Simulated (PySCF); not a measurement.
# Partial charges of Al(OCMe2)F3

Compound: Al(OCMe2)F3, C3H6AlF3O.
Z-matrix (Å and degrees, PBE0-D3(BJ)/def2-SVP geometry), rows numbered from 1:
```
Al
O   1  1.9115
C   2  1.2374  1  125.70
C   3  1.4843  2  118.91  1  -179.84
C   3  1.4842  2  120.93  1     0.11
H   4  1.1017  3  109.38  2   123.91
H   4  1.1025  3  108.97  2  -120.30
H   4  1.0959  3  111.05  2     1.49
H   5  1.1037  3  107.83  2    55.87
H   5  1.1040  3  107.56  2   -57.03
H   5  1.0954  3  113.22  2   179.56
F   1  1.6756  2   99.39  3    57.24
F   1  1.6757  2   99.52  3   -58.02
F   1  1.6582  2  104.98  3   179.28
```

Density: PBE0/pcSseg-1 (pcSseg-2 on Al) (PySCF); schemes: Mulliken, IAO, Hirshfeld and ESP-fitted. One conformer (not necessarily the lowest) at the PBE0-D3(BJ)/def2-SVP geometry, without solvent, vibrations or thermal averaging.

Q: For which atoms does the sign change between the 4 schemes (beyond +0.03 e in one, beyond −0.03 e in another)?

A: For none.

Q: Which atoms carry the lowest charge in the Mulliken, IAO, Hirshfeld and ESP-fitted schemes?

A: The schemes don't all agree: Mulliken F12 (-0.496); IAO F12 (-0.604); Hirshfeld F14 (-0.319); ESP-fitted C5 (-0.691).

Q: Give the atomic charges in each scheme.

A: In e:

| atom | environment | Mulliken | IAO | Hirshfeld | ESP-fitted |
| --- | --- | --- | --- | --- | --- |
| Al1 | aluminium bonded to 3 F and O | +1.280 | +1.528 | +0.608 | +1.339 |
| O2 | oxygen bonded to Al and C | -0.474 | -0.391 | -0.126 | -0.531 |
| C3 | carbon bonded to 2 C and O | +0.180 | +0.459 | +0.245 | +0.822 |
| C4 | carbon bonded to C and 3 H | -0.257 | -0.452 | -0.099 | -0.582 |
| C5 | carbon bonded to C and 3 H | -0.324 | -0.475 | -0.105 | -0.691 |
| H6 | hydrogen on C4 | +0.167 | +0.181 | +0.075 | +0.182 |
| H7 | hydrogen on C4 | +0.169 | +0.183 | +0.076 | +0.182 |
| H8 | hydrogen on C4 | +0.168 | +0.180 | +0.068 | +0.186 |
| H9 | hydrogen on C5 | +0.206 | +0.210 | +0.073 | +0.227 |
| H10 | hydrogen on C5 | +0.207 | +0.211 | +0.073 | +0.228 |
| H11 | hydrogen on C5 | +0.142 | +0.161 | +0.063 | +0.187 |
| F12 | fluorine bonded to Al | -0.496 | -0.604 | -0.316 | -0.526 |
| F13 | fluorine bonded to Al | -0.495 | -0.603 | -0.316 | -0.526 |
| F14 | fluorine bonded to Al | -0.474 | -0.587 | -0.319 | -0.498 |

Mean size of the charges over all atoms: ESP-fitted 0.479 e, IAO 0.445 e, Mulliken 0.360 e, Hirshfeld 0.183 e. Each set sums to the total charge, 0, to within 0.001 e. The Mulliken scheme counts on each atom the diagonal of the density matrix times the overlap matrix over that atom's basis functions.

Q: Sum the charges by element, for elements with more than one atom.

A: 
```tsv
element	atoms	Mulliken	IAO	Hirshfeld	ESP-fitted
C	3	-0.400	-0.468	+0.042	-0.450
H	6	+1.059	+1.125	+0.426	+1.193
F	3	-1.465	-1.794	-0.950	-1.550
```

Q: How many electrons does the ESP-fitted scheme count on C4?

A: Z − q = 6 − (-0.582) = 6.582.

These values come from a run that also computed NMR shieldings. Hardware: Arm Neoverse V1, one thread, no GPU, on a shared host. Cost: 33 s of wall time (grids of density and orbitals included), 1.1 GiB resident at most.
